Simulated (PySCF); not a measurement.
Someone meant to run SVWN5/cc-pVTZ in PySCF on copper atom (Cu), doublet.

PySCF was given this input:
```python
from pyscf import gto, scf, dft

mol = gto.M(
    atom='''
Cu    0.000000    0.000000    0.000000
''',
    basis='cc-pvtz',
    charge=0,
    spin=1,
    verbose=4,
)

mf = dft.UKS(mol)
mf.xc = 'lda,vwn'
mf.kernel
print('E =', mf.e_tot)
```

What the program printed (banner, timings and long lists left out):

```
PySCF version 2.14.0

[INPUT] verbose = 4
[INPUT] num. atoms = 1
[INPUT] num. electrons = 29
[INPUT] charge = 0
[INPUT] spin (= nelec alpha-beta = 2S) = 1
[INPUT] symmetry False subgroup None
[INPUT] Mole.unit = angstrom
[INPUT] Symbol           X                Y                Z      unit          X                Y                Z       unit  Magmom
[INPUT]  1 Cu     0.000000000000   0.000000000000   0.000000000000 AA    0.000000000000   0.000000000000   0.000000000000 Bohr   0.0

nuclear repulsion = 0
number of shells = 9
number of NR pGTOs = 131
number of NR cGTOs = 68
basis = cc-pvtz
ecp = {}
E = 0
```

Q: Find the mistake and give the fix.

A: mf.kernel was named but not called. No SCF is run; the script ends without an error and prints an energy of 0. Mend: mf.kernel().
```diff
 mf.xc = 'lda,vwn'
-mf.kernel
-print('E =', mf.e_tot)
+mf.kernel()
+mf.analyze()
```
The mended run converges to -1637.77494 Eh.
